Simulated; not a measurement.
Tm47+, 22 electrons, occupied as [Ar] 3d4.

Method: Dirac Kohn-Sham, PBE, spin-unpolarised, spherical densities, finite nucleus; open shells fill j = l - 1/2 first; Fermi nuclear charge, rms radius 5.2256 fm; computed with a radial shooting solver on a logarithmic mesh with Libxc functionals.

Energy parts (hartree):
| part | energy |
|---|---|
| total | -11701.1008 |
| kinetic | 13133.0674 |
| electron-nucleus | -26439.4924 |
| Hartree | 1790.0492 |
| exchange-correlation | -184.7250 |

Orbitals (lengths in bohr, moments of r in powers of bohr):
1s1/2: occ. 2; eigenvalue (hartree) -2280.073; <r^2> 0.0005485; small-component weight 6.68e-02
2s1/2: occ. 2; eigenvalue (hartree) -468.8324; <r^2> 0.008350; small-component weight 1.51e-02
2p1/2: occ. 2; eigenvalue (hartree) -452.4767; <r^2> 0.006006; small-component weight 1.51e-02
2p3/2: occ. 4; eigenvalue (hartree) -416.0605; <r^2> 0.007184; small-component weight 1.39e-02
3s1/2: occ. 2; eigenvalue (hartree) -173.0021; <r^2> 0.05015; small-component weight 5.46e-03
3p1/2: occ. 2; eigenvalue (hartree) -166.4070; <r^2> 0.04561; small-component weight 5.39e-03
3p3/2: occ. 4; eigenvalue (hartree) -157.6623; <r^2> 0.05093; small-component weight 5.07e-03
3d3/2: occ. 4; eigenvalue (hartree) -147.4954; <r^2> 0.03837; small-component weight 4.91e-03
3d5/2: occ. 0; eigenvalue (hartree) -145.4813; <r^2> 0.03979; small-component weight 4.81e-03

The highest occupied level is 3d3/2 at -4013.6 eV. For comparison, the ionisation energy in NIST's Atomic Spectra Database is 4075 eV (theoretical). In exact Kohn-Sham theory the highest level is minus the ionisation energy, but local and semilocal functionals leave it too shallow, through self-interaction and a potential that decays too fast; potentials with the right tail come closer.

Beside tabulated values, note that spin-unpolarised runs miss the spin-polarisation part of the exchange energy of open shells.

Cost: the run behind this took 0.06 s of wall time on one thread of Arm Neoverse V2. The host was shared with other jobs.
